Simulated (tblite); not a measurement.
Compound: C₆H₅S₂ (doublet state).
SMILES: `[CH2]C#C[C@@H]1CC(=S)S1`

Computed values, GFN2-xTB/tblite, gas phase, harmonic and unscaled. Against measured fundamentals such values can be off by several per cent, at times by over 20. Open shells enter through the occupations alone, without spin polarisation, and single modes of such species can be off by tens of per cent.

Harmonic wavenumbers (cm⁻¹): 36.8, 82.4, 141.7, 165.7, 243.5, 266.0, 294.2, 355.6, 375.4, 397.3, 482.3, 581.0, 641.9, 712.6, 780.8, 914.3, 956.2, 977.9, 1018.2, 1055.6, 1083.5, 1186.6, 1233.5, 1289.8, 1335.2, 1427.2, 1454.3, 2154.2, 2958.4, 2970.8, 2982.2, 3103.1, 3129.2.

A = 3772, B = 674.8, C = 642.1 MHz; mass 140.983 u (most abundant isotopes); point group C1, symmetry number 1; spin multiplicity 2.

Problem. Zero-point energy?

Solution. Half the sum of the wavenumbers: 18394 cm⁻¹ = 52.59 kcal/mol.

Problem. Give the ideal-gas entropy at 298.15 K and 1 bar in the rigid-rotor, harmonic-oscillator model (classical rotation).

Solution. Translation 40.77, rotation 29.67, vibration 25.36, spin (R ln 2) 1.38: S = 97.2 cal/(mol K).

Problem. And Cp and H(298.15 K) − H(0)?

Solution. Cp = 33.40 cal/(mol K), of which vibrations give 25.45 (their classical limit is 33 R = 65.6); H(298.15 K) − H(0) = 6.34 kcal/mol without the zero-point energy, 3.97 from vibrations.

Problem. Blend soft modes into free rotors: weight 1/[1 + (100 cm⁻¹/ν̃)⁴] for the oscillator and the rest for a rotor with moment μB/(μ + B), μ = h/(8π²ν), B = 10⁻⁴⁴ kg m². What vibrational entropy results?

Solution. 23.23 cal/(mol K) in place of 25.36, which changes −T·S at 298.15 K by +0.64 kcal/mol.

Problem. How do the functions run with temperature in this model?

Solution. 
| T (K) | S (cal/(mol K)) | Cp (cal/(mol K)) | H − H(0) (kcal/mol) | G − H(0) (kcal/mol) | ln q(vib) |
| --- | --- | --- | --- | --- | --- |
| 150 | 78.5 | 22.0 | 2.21 | -9.56 | 2.69 |
| 250 | 91.6 | 29.9 | 4.81 | -18.09 | 4.98 |
| 400 | 107.9 | 39.9 | 10.08 | -33.09 | 8.32 |
| 600 | 126.0 | 49.1 | 19.05 | -56.54 | 12.49 |
| 900 | 147.6 | 57.3 | 35.12 | -97.71 | 18.08 |

q(vib) and H(0) count from the zero-point level.

Problem. Which modes carry the vibrational entropy at 298.15 K?

Solution. 36.8 cm⁻¹: 5.42; 82.4 cm⁻¹: 3.83; 141.7 cm⁻¹: 2.78; 165.7 cm⁻¹: 2.48; 243.5 cm⁻¹: 1.78; 266.0 cm⁻¹: 1.62 cal/(mol K); the other 27 give 7.44 together.

Problem. What must be added to the electronic energy to get the Gibbs energy at 298.15 K and 1 bar?

Solution. ZPE + [H(298.15 K) − H(0)] − T·S = 52.59 + 6.34 − 28.97 = 29.96 kcal/mol.

Hindered rotation and anharmonicity are outside this model. The structure is chiral; the term R ln 2 for an equal mix with its mirror image is left out.

Run time: the GFN2-xTB harmonic vibrations run behind this (13 atoms in its input) took 0.37 s (wall time) on one thread of Arm Neoverse V2. The host was shared with other jobs.
